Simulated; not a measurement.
Gas-phase electronic energies from the program, PBE0-D4/def2-TZVP geometries. CCSD(T)/CBS is the MP2 limit (def2-TZVPP, def2-QZVPP) plus CCSD(T) − MP2 in def2-TZVPP, frozen cores. This one scheme is used for every species. Elements past krypton have def2 core potentials. For Te outer-core shells are correlated without core-valence functions, which leaves a few kJ/mol of doubt a bond. One conformer a species, not always the lowest.

Reaction (formal exchange of groups at the Si–C bond): `CC[SiH2][TeH]` + `N[SiH3]` → `[SiH3][SiH2][TeH]` + `CCN`

| species | CCSD/def2-TZVPP energy (Eh) |
| --- | --- |
| `CC[SiH2][TeH]` | -637.36820 |
| `N[SiH3]` | -346.73355 |
| `[SiH3][SiH2][TeH]` | -849.14042 |
| `CCN` | -134.92054 |

Question: Work out ΔE.

Answer: ΔE = (-849.14042) + (-134.92054) − (-637.36820) − (-346.73355) = 0.04079 Eh = +107.1 kJ/mol. CCSD(T)/CBS gives +108.6 kJ/mol.

Largest T1 diagnostic among the species: 0.012.

From PBE to PBE0 (25 % exact exchange), in def2-TZVPP and without D4, ΔE moves by +6.2 kJ/mol.

Wall times of runs on species here: CCSD(T)/def2-TZVPP single point (4 runs), 3.6 s to 2.4 min each. They ran on 2 to 4 threads of various Arm Neoverse and Intel Xeon processors (where recorded). Some shared hosts; development build.
